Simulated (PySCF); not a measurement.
The aim was a calculation of Br (SMILES [Br+]), charge +1, triplet with HF/aug-cc-pVDZ, TDA (PySCF).

Input for PySCF:
```python
from pyscf import gto, scf, tdscf

mol = gto.Mole()
mol.atom = '''
    Br    0.00000000    0.00000000    0.00000000
'''
mol.basis = 'aug-cc-pvdz'
mol.charge = 1
mol.spin = 2
mol.verbose = 3
mol.build()

mf = scf.UHF(mol)
mf.kernel()
td = mf.TDDFT_TDA()
td.nstates = 5
td.kernel()
td.analyze()
```

It wrote (shortened):

```
converged SCF energy = -2571.97293906516  <S^2> = 2.0067994  2S+1 = 3.0045295
Traceback (most recent call last):
  File "input.py", line 15, in <module>
  File "site-packages/pyscf/scf/hf.py", line 1813, in __getattr__
AttributeError: 'UHF' object has no attribute 'TDDFT_TDA'
```

Question: Find the mistake and give the fix.

Answer: The class name is misspelt. The run stops with an error: `AttributeError: 'UHF' object has no attribute 'TDDFT_TDA'`. Mend: TDA.
```diff
 mf.kernel()
-td = mf.TDDFT_TDA()
+td = mf.TDA()
 td.nstates = 5
```
The mended run converges to -2571.97294 Eh.
